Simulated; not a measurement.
The numbers below are computed, except where a source is named.
Question: All-electron atom: Am74+ in [Ar] 3d3. Level of theory: scalar-relativistic Kohn-Sham, PBEsol, spin-unpolarised, spherical densities, finite nucleus; Fermi nuclear charge, rms radius 5.9048 fm (a radial shooting solver on a logarithmic mesh with Libxc functionals). Some entries of the table are withheld. Estimate them.

orbital  occ.  eigenvalue (eV)  <r^2> (bohr^2)  <1/r> (bohr^-1)
1s          2        -131466.5       0.0002390            129.9
2s          2        -29691.64        0.003513            30.84
2p          6        -25478.76        0.003176            25.31
3s          2        -11393.12         0.02080            11.91
3p          6        -10196.41         0.02191            10.37
3d          3        -9347.668         0.01758              (1)
4s          0        -5896.757         0.07483              (2)
4p          0        -5425.699         0.08081            5.484

Answer: 
(1) 3d <1/r> (bohr^-1): 9.588
(2) 4s <1/r> (bohr^-1): 6.085

Time and hardware: the calculation behind this needed 0.07 s (wall time) on one thread (processor not recorded).
